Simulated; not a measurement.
Yb+, 69 electrons, occupied as [Xe] 4f13 5d0.5 6s1.5 (fractional occupations, a model configuration). Method: scalar-relativistic Kohn-Sham, SCAN, spin-unpolarised, spherical densities, finite nucleus; meta-GGA in the generalised Kohn-Sham scheme; Fermi nuclear charge, rms radius 5.3108 fm; computed with a radial shooting solver on a logarithmic mesh with Libxc functionals.

Radial electron density D(r) = 4 pi r^2 rho(r):

```
   r/bohr * D(r) (the largest magnitude, 123, reaches the edge; | marks zero)
 0.001792 |      *
 0.002448 |         *
 0.003317 |              *
 0.004496 |                     *
 0.006093 |                            *
 0.008258 |                                    *
  0.01119 |                                         *
  0.01517 |                                         *
  0.02056 |                                      *
  0.02808 |                                     *
  0.03806 |                                           *
  0.05158 |                                                      *
  0.06991 |                                                      *
  0.09474 |                                            *
   0.1284 |                                            *
    0.174 |                                                  *
   0.2358 |                                    *
   0.3222 |                       *
   0.4367 |                            *
   0.5918 |                      *
   0.8021 |           *
    1.087 |      *
    1.473 |   *
    1.997 |*
    2.706 |*
    3.697 *
     5.01 *
     6.79 *
    9.202 *
```

D(r) has 4 maxima, at r = 0.0135, 0.0605, 0.169, 0.458 bohr, and minima at 0.0257, 0.110, 0.322 bohr, inside which lie 1.91, 11.14, 29.67 electrons.

Timing: the calculation behind this took 0.21 s of wall time on one thread (processor not recorded).
